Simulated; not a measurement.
Reactions of C2H4AlF (`FC=[CH][AlH2]`).

Program: an electronic-structure code. Geometries: PBE0-D4/def2-TZVP. ΔE: electronic, gas phase. CCSD(T)/CBS adds triple-zeta CCSD(T) − MP2 to the extrapolated MP2 energy (def2 sets, frozen cores). This one scheme is used for every species. Double bonds are as drawn, so ΔE can hold a change between cis and trans. For Ge, Se outer-core shells are correlated without core-valence functions, which leaves a few kJ/mol of doubt a bond. Scalar relativity is left out up to krypton. Each species was taken in one conformer, which may not be the lowest. Close contacts that the SMILES don't draw, and that count in the energies: H···Al 1.95 Å in `CB[NH][AlH2]`.

Task: Order these by ΔE at CCSD(T)/CBS, lowest first. (Best estimate.)
A. `F/C=[CH]/[AlH2]` + `[NH2][AlH2]` → `[AlH2][NH][AlH2]` + `C=CF`
B. `F/C=[CH]/[AlH2]` → `F[CH]1[CH2][AlH]1`
C. `F/C=[CH]/[AlH2]` + `O[SiH2]S` → `[AlH2][O][SiH2]S` + `C=CF`
D. `F/C=[CH]/[AlH2]` + `C[CH2][AlH][CH3]` → `C[CH2][AlH][AlH2]` + `C/C=C\F`
E. `F/C=[CH]/[AlH2]` + `CBNC` → `CB[NH][AlH2]` + `C/C=C\F`
F. `F/C=[CH]/[AlH2]` + `N=C(O)[SiH2][SiH3]` → `[AlH2][SiH2][SiH3]` + `N=C(O)C=CF`
G. `F/C=[CH]/[AlH2]` + `C[Se][GeH3]` → `C[Se][AlH2]` + `F/C=[CH]/[GeH3]`
H. `F/C=[CH]/[AlH2]` + `CC1(Cl)C=C1` → `C[C]1([AlH2])C=C1` + `F/C=C/Cl`

Result: C (-139.6 kJ/mol), E (-95.2 kJ/mol), A (-74.8 kJ/mol), G (-37.8 kJ/mol), F (+17.1 kJ/mol), D (+57.3 kJ/mol), H (+82.9 kJ/mol), B (+116.9 kJ/mol).

Largest T1 diagnostic: 0.015, for `N=C(O)[SiH2][SiH3]`.

Wall-clock times of runs on species here (6 to 13 atoms): PBE0-D4/def2-TZVP relaxation (21 runs), 8 to 70 s each; PBE0-D4/def2-TZVP vibrational analysis (16 runs), 30 s to 4.2 min each. They ran on 2 to 4 threads of various AMD EPYC, Arm Neoverse and Intel Xeon processors (where recorded). Some hosts were shared with other jobs. The program was a development build.
